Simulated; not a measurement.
All-electron atom: Mg4+ in [He] 2s2 2p3 3p1 (not the ground configuration). All-electron calculation, scalar-relativistic Kohn-Sham, HCTH/407, spin-polarised, spherical densities, finite nucleus; open shells are filled with parallel spins first; Fermi nuclear charge, rms radius 3.057 fm. Program: a radial shooting solver on a logarithmic mesh with Libxc functionals.

Normalised radial functions P(r) = r R(r), r in bohr:

```
   r/bohr * 2s up, o 2s down (the largest magnitude, 1.33, reaches the edge; | marks zero, & curves that meet)
 0.004173                             | &
 0.005886                             | o*
  0.00837                             |  o*
  0.01181                             |    &
  0.01665                             |     &
  0.02368                             |       &
   0.0334                             |         &
  0.04712                             |          o*
    0.067                             |           o*
   0.0945                             |          o*
   0.1333                             |      &
   0.1895                           & |
   0.2674                &            |
   0.3771      &                      |
   0.5363  &                          |
   0.7564       &                     |
    1.067                 o*          |
    1.517                         o*  |
     2.14                            &|
    3.019                             &
    4.293                             &
    6.055                             &
```

2s up: eigenvalue -183.88 eV, 1 radial node at r = 0.178 bohr, <r> = 0.623 bohr, 90 % of the charge inside 0.967 bohr. 2s down: eigenvalue -171.43 eV, 1 radial node at r = 0.178 bohr, <r> = 0.642 bohr, 90 % of the charge inside 1.00 bohr.

The calculation behind this took 0.52 s on one thread (processor not recorded).
